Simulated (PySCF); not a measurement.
PySCF job for C4H2BrCl, SMILES C#C/C(Br)=C\Cl, HF/def2-TZVP. Coordinates come from a ωB97X-D3(BJ)/def2-SVP optimisation. The structure was generated by enumeration; whether it is a known compound was not checked.

```python
import numpy as np
from pyscf import gto, scf, dft, lo
from pyscf.data import radii
from pyscf.prop.polarizability import rks as pol

mol = gto.M(
    atom='''
    C     2.65894264    0.74655119   -0.00000000
    C     1.48338414    0.46211213   -0.00000000
    C     0.09881836    0.10805652    0.00000000
    Br   -0.29038551   -1.74193839   -0.00000000
    C    -0.91906530    0.98045543    0.00000000
    Cl   -0.67714080    2.67787224   -0.00000000
    H     3.70354950    1.00599256    0.00000000
    H    -1.96114217    0.65497135   -0.00000000
    ''',
    basis='def2-TZVP',
    charge=0,
    spin=0,
    symmetry=True,
    max_memory=1600,
    verbose=4,
)
mf = scf.RHF(mol).density_fit(auxbasis='def2-universal-jkfit')
mf.conv_tol = 1e-10
mf.max_cycle = 100
mf.kernel()
mf.analyze()

# [left out here: the lines that compute and print the populations, bond orders and multipoles]
```

Program output:

```
[...]
MO #173 (A" #57), energy= 3.39695210319138 occ= 0
MO #174 (A' #117), energy= 3.40010215496654 occ= 0
MO #175 (A' #118), energy= 3.4286981415062 occ= 0
MO #176 (A' #119), energy= 3.4479975043654 occ= 0
MO #177 (A' #120), energy= 3.48439419296003 occ= 0
MO #178 (A" #58), energy= 3.52508757381194 occ= 0
MO #179 (A' #121), energy= 3.56853937186597 occ= 0
MO #180 (A" #59), energy= 3.62779433575878 occ= 0
MO #181 (A' #122), energy= 3.65999844855317 occ= 0
MO #182 (A" #60), energy= 3.68448058844993 occ= 0
MO #183 (A" #61), energy= 3.70382683935803 occ= 0
MO #184 (A" #62), energy= 3.71463170210671 occ= 0
MO #185 (A' #123), energy= 3.72260898983094 occ= 0
MO #186 (A' #124), energy= 3.75247207697097 occ= 0
MO #187 (A' #125), energy= 3.81720687177017 occ= 0
MO #188 (A' #126), energy= 3.91897834081709 occ= 0
MO #189 (A' #127), energy= 4.02425479983704 occ= 0
MO #190 (A" #63), energy= 4.04305890596653 occ= 0
MO #191 (A' #128), energy= 4.06490758511381 occ= 0
MO #192 (A' #129), energy= 4.19335763907954 occ= 0
MO #193 (A" #64), energy= 4.22859378888708 occ= 0
MO #194 (A' #130), energy= 4.3915831421447 occ= 0
MO #195 (A' #131), energy= 4.43867084447638 occ= 0
MO #196 (A" #65), energy= 4.44429939414788 occ= 0
MO #197 (A' #132), energy= 4.52015544217443 occ= 0
MO #198 (A' #133), energy= 4.5809283574718 occ= 0
MO #199 (A" #66), energy= 4.59848561916251 occ= 0
MO #200 (A" #67), energy= 4.68412747810768 occ= 0
MO #201 (A' #134), energy= 4.73244448397799 occ= 0
MO #202 (A" #68), energy= 4.76212709751564 occ= 0
MO #203 (A' #135), energy= 4.78012890591863 occ= 0
MO #204 (A' #136), energy= 4.80092825408622 occ= 0
MO #205 (A' #137), energy= 5.03099264141512 occ= 0
MO #206 (A' #138), energy= 5.05012073329723 occ= 0
MO #207 (A' #139), energy= 5.1402432523546 occ= 0
MO #208 (A" #69), energy= 5.28604923750749 occ= 0
MO #209 (A' #140), energy= 5.32238168216571 occ= 0
MO #210 (A' #141), energy= 5.41171777174485 occ= 0
MO #211 (A' #142), energy= 5.57476735619214 occ= 0
MO #212 (A' #143), energy= 5.92787739195987 occ= 0
MO #213 (A' #144), energy= 8.31264610304809 occ= 0
MO #214 (A" #70), energy= 11.4868523944276 occ= 0
MO #215 (A' #145), energy= 11.5488352326958 occ= 0
MO #216 (A' #146), energy= 12.0652056266641 occ= 0
MO #217 (A' #147), energy= 23.1802371841113 occ= 0
MO #218 (A' #148), energy= 23.6064400999346 occ= 0
MO #219 (A' #149), energy= 23.8680437470997 occ= 0
MO #220 (A' #150), energy= 24.5764063427245 occ= 0
MO #221 (A' #151), energy= 26.4797596556622 occ= 0
 ** Mulliken pop on meta-lowdin orthogonal AOs  **
 ** Mulliken pop  **
pop of  0 C 1s            1.99999
pop of  0 C 2s            0.99364
pop of  0 C 3s            0.00604
pop of  0 C 4s            0.00080
pop of  0 C 5s            0.00022
pop of  0 C 2px           1.14960
pop of  0 C 2py           0.99744
pop of  0 C 2pz           0.98952
pop of  0 C 3px           0.00476
pop of  0 C 3py           0.00152
pop of  0 C 3pz           0.00258
pop of  0 C 4px           0.00234
pop of  0 C 4py           0.00039
pop of  0 C 4pz           0.00019
pop of  0 C 3dxy          0.00177
pop of  0 C 3dyz          0.00007
pop of  0 C 3dz^2         0.00108
pop of  0 C 3dxz          0.00117
pop of  0 C 3dx2-y2       0.00282
pop of  0 C 4dxy          0.00022
pop of  0 C 4dyz          0.00001
pop of  0 C 4dz^2         0.00004
pop of  0 C 4dxz          0.00024
pop of  0 C 4dx2-y2       0.00014
pop of  0 C 4f-3          0.00099
pop of  0 C 4f-2          0.00004
pop of  0 C 4f-1          0.00008
pop of  0 C 4f+0          0.00010
pop of  0 C 4f+1          0.00108
pop of  0 C 4f+2          0.00013
pop of  0 C 4f+3          0.00118
pop of  1 C 1s            1.99998
pop of  1 C 2s            0.92164
pop of  1 C 3s            0.00669
pop of  1 C 4s            0.00061
pop of  1 C 5s            0.00032
pop of  1 C 2px           1.08432
pop of  1 C 2py           1.00617
pop of  1 C 2pz           1.00658
pop of  1 C 3px           0.00471
pop of  1 C 3py           0.00341
pop of  1 C 3pz           0.00131
pop of  1 C 4px           0.00101
pop of  1 C 4py           0.00030
pop of  1 C 4pz           0.00004
pop of  1 C 3dxy          0.00169
pop of  1 C 3dyz          0.00007
pop of  1 C 3dz^2         0.00117
pop of  1 C 3dxz          0.00143
pop of  1 C 3dx2-y2       0.00260
pop of  1 C 4dxy          0.00051
pop of  1 C 4dyz          0.00008
pop of  1 C 4dz^2         0.00004
pop of  1 C 4dxz          0.00021
pop of  1 C 4dx2-y2       0.00020
pop of  1 C 4f-3          0.00109
pop of  1 C 4f-2          0.00011
pop of  1 C 4f-1          0.00010
pop of  1 C 4f+0          0.00024
pop of  1 C 4f+1          0.00101
pop of  1 C 4f+2          0.00030
pop of  1 C 4f+3          0.00124
pop of  2 C 1s            1.99999
pop of  2 C 2s            0.96227
pop of  2 C 3s            0.00433
pop of  2 C 4s            0.00217
pop of  2 C 5s            0.00028
pop of  2 C 2px           1.02270
pop of  2 C 2py           0.92779
pop of  2 C 2pz           1.06996
pop of  2 C 3px           0.00452
pop of  2 C 3py           0.00339
pop of  2 C 3pz           0.00257
pop of  2 C 4px           0.00150
pop of  2 C 4py           0.00301
pop of  2 C 4pz           0.00058
pop of  2 C 3dxy          0.00322
pop of  2 C 3dyz          0.00215
pop of  2 C 3dz^2         0.00350
pop of  2 C 3dxz          0.00165
pop of  2 C 3dx2-y2       0.00309
pop of  2 C 4dxy          0.00031
pop of  2 C 4dyz          0.00009
pop of  2 C 4dz^2         0.00012
pop of  2 C 4dxz          0.00008
pop of  2 C 4dx2-y2       0.00056
pop of  2 C 4f-3          0.00107
pop of  2 C 4f-2          0.00003
pop of  2 C 4f-1          0.00069
pop of  2 C 4f+0          0.00063
pop of  2 C 4f+1          0.00057
pop of  2 C 4f+2          0.00005
pop of  2 C 4f+3          0.00069
pop of  3 Br 1s           1.99997
pop of  3 Br 2s           1.99949
pop of  3 Br 3s           1.99768
pop of  3 Br 4s           1.90555
pop of  3 Br 5s           0.00295
pop of  3 Br 6s           0.00187
pop of  3 Br 2px          1.99999
pop of  3 Br 2py          1.99999
pop of  3 Br 2pz          1.99999
pop of  3 Br 3px          1.99992
pop of  3 Br 3py          1.99982
pop of  3 Br 3pz          1.99993
pop of  3 Br 4px          1.94066
pop of  3 Br 4py          1.17019
pop of  3 Br 4pz          1.96151
pop of  3 Br 5px          0.00233
pop of  3 Br 5py          0.00422
pop of  3 Br 5pz          0.00139
pop of  3 Br 6px          0.00035
pop of  3 Br 6py          0.00012
pop of  3 Br 6pz          0.00036
pop of  3 Br 3dxy         1.99996
pop of  3 Br 3dyz         1.99997
pop of  3 Br 3dz^2        1.99996
pop of  3 Br 3dxz         1.99997
pop of  3 Br 3dx2-y2      1.99995
pop of  3 Br 4dxy         0.00177
pop of  3 Br 4dyz         0.00279
pop of  3 Br 4dz^2        0.00264
pop of  3 Br 4dxz         0.00010
pop of  3 Br 4dx2-y2      0.00712
pop of  3 Br 5dxy         0.00071
pop of  3 Br 5dyz         0.00009
pop of  3 Br 5dz^2        0.00006
pop of  3 Br 5dxz         0.00009
pop of  3 Br 5dx2-y2      0.00022
pop of  3 Br 6dxy         0.00002
pop of  3 Br 6dyz         0.00002
pop of  3 Br 6dz^2        0.00001
pop of  3 Br 6dxz         0.00000
pop of  3 Br 6dx2-y2      0.00001
pop of  3 Br 4f-3         0.00046
pop of  3 Br 4f-2         0.00006
pop of  3 Br 4f-1         0.00033
pop of  3 Br 4f+0         0.00015
pop of  3 Br 4f+1         0.00004
pop of  3 Br 4f+2         0.00020
pop of  3 Br 4f+3         0.00037
pop of  4 C 1s            1.99999
pop of  4 C 2s            1.01353
pop of  4 C 3s            0.00494
pop of  4 C 4s            0.00150
pop of  4 C 5s            0.00014
pop of  4 C 2px           1.11190
pop of  4 C 2py           0.89492
pop of  4 C 2pz           0.99988
pop of  4 C 3px           0.00499
pop of  4 C 3py           0.00589
pop of  4 C 3pz           0.00407
pop of  4 C 4px           0.00133
pop of  4 C 4py           0.00203
pop of  4 C 4pz           0.00031
pop of  4 C 3dxy          0.00442
pop of  4 C 3dyz          0.00271
pop of  4 C 3dz^2         0.00374
pop of  4 C 3dxz          0.00160
pop of  4 C 3dx2-y2       0.00374
pop of  4 C 4dxy          0.00017
pop of  4 C 4dyz          0.00005
pop of  4 C 4dz^2         0.00009
pop of  4 C 4dxz          0.00003
pop of  4 C 4dx2-y2       0.00063
pop of  4 C 4f-3          0.00148
pop of  4 C 4f-2          0.00000
pop of  4 C 4f-1          0.00071
pop of  4 C 4f+0          0.00050
pop of  4 C 4f+1          0.00064
pop of  4 C 4f+2          0.00010
pop of  4 C 4f+3          0.00057
pop of  5 Cl 1s           2.00000
pop of  5 Cl 2s           1.99994
pop of  5 Cl 3s           1.84967
pop of  5 Cl 4s           0.00310
pop of  5 Cl 5s           0.00009
pop of  5 Cl 2px          2.00000
pop of  5 Cl 2py          1.99998
pop of  5 Cl 2pz          2.00000
pop of  5 Cl 3px          1.96134
pop of  5 Cl 3py          1.24076
pop of  5 Cl 3pz          1.93521
pop of  5 Cl 4px          0.00282
pop of  5 Cl 4py          0.00521
pop of  5 Cl 4pz          0.00175
pop of  5 Cl 5px          0.00020
pop of  5 Cl 5py          0.00012
pop of  5 Cl 5pz          0.00026
pop of  5 Cl 6px          0.00016
pop of  5 Cl 6py          0.00025
pop of  5 Cl 6pz          0.00009
pop of  5 Cl 3dxy         0.00151
pop of  5 Cl 3dyz         0.00397
pop of  5 Cl 3dz^2        0.00377
pop of  5 Cl 3dxz         0.00010
pop of  5 Cl 3dx2-y2      0.01109
pop of  5 Cl 4dxy         0.00049
pop of  5 Cl 4dyz         0.00004
pop of  5 Cl 4dz^2        0.00002
pop of  5 Cl 4dxz         0.00002
pop of  5 Cl 4dx2-y2      0.00013
pop of  5 Cl 4f-3         0.00050
pop of  5 Cl 4f-2         0.00003
pop of  5 Cl 4f-1         0.00031
pop of  5 Cl 4f+0         0.00011
pop of  5 Cl 4f+1         0.00002
pop of  5 Cl 4f+2         0.00018
pop of  5 Cl 4f+3         0.00026
pop of  6 H 1s            0.80529
pop of  6 H 2s            0.00858
pop of  6 H 3s            0.00351
pop of  6 H 2px           0.00152
pop of  6 H 2py           0.00012
pop of  6 H 2pz           0.00004
pop of  7 H 1s            0.84011
pop of  7 H 2s            0.00762
pop of  7 H 3s            0.00290
pop of  7 H 2px           0.00137
pop of  7 H 2py           0.00041
pop of  7 H 2pz           0.00010
 [note: PySCF takes these on meta-Lowdin orbitals]
 ** Mulliken atomic charges  **
charge of    0C =     -0.16020
charge of    1C =     -0.04917
charge of    2C =     -0.02358
charge of    3Br =     -0.00536
charge of    4C =     -0.06662
charge of    5Cl =     -0.02350
charge of    6H =      0.18093
charge of    7H =      0.14749
Dipole moment(X, Y, Z, Debye):  0.13962,  0.25856,  0.00000
Mulliken charges [-0.0228  0.1241 -0.3322 -0.0464 -0.064  -0.0542  0.2173  0.1781] spin [0. 0. 0. 0. 0. 0. 0. 0.]
lowdin charges [-0.0526 -0.1194 -0.4417  0.3735 -0.4277  0.398   0.1353  0.1345] spin [0. 0. 0. 0. 0. 0. 0. 0.]
meta_lowdin charges [-0.1602 -0.0492 -0.0236 -0.0054 -0.0666 -0.0235  0.1809  0.1475] spin [0. 0. 0. 0. 0. 0. 0. 0.]
IAO charges [-0.188  -0.0437 -0.0751  0.0364 -0.116  -0.0034  0.2106  0.1792] spin [0. 0. 0. 0. 0. 0. 0. 0.]
bond order C1-C2: Mayer 2.796, Wiberg (Lowdin) 2.914
bond order C1-C3: Mayer -0.233, Wiberg (Lowdin) 0.272
bond order C2-C3: Mayer 1.035, Wiberg (Lowdin) 1.289
bond order C2-Br4: Mayer -0.108, Wiberg (Lowdin) 0.156
bond order C3-Br4: Mayer 1.151, Wiberg (Lowdin) 1.513
bond order C2-C5: Mayer -0.103, Wiberg (Lowdin) 0.245
bond order C3-C5: Mayer 1.964, Wiberg (Lowdin) 1.984
bond order Br4-C5: Mayer 0.038, Wiberg (Lowdin) 0.223
bond order C3-Cl6: Mayer 0.095, Wiberg (Lowdin) 0.198
bond order C5-Cl6: Mayer 1.091, Wiberg (Lowdin) 1.720
bond order C1-H7: Mayer 0.911, Wiberg (Lowdin) 0.915
bond order C2-H7: Mayer 0.049, Wiberg (Lowdin) 0.119
bond order C3-H8: Mayer -0.020, Wiberg (Lowdin) 0.112
bond order C5-H8: Mayer 0.948, Wiberg (Lowdin) 0.871
dipole / D [0.1396 0.2586 0.    ] traceless quadrupole (Buckingham) / D A [[11.1207  3.3094  0.    ]
 [ 3.3094 -5.0386  0.    ]
 [ 0.      0.     -6.0821]]
ESP charges [-0.5323  0.1948 -0.0202 -0.0509 -0.1216 -0.0348  0.3702  0.1948]
Isotropic polarizability 77.2654831149
Polarizability anisotropy 49.0091213696
```

The run converged.
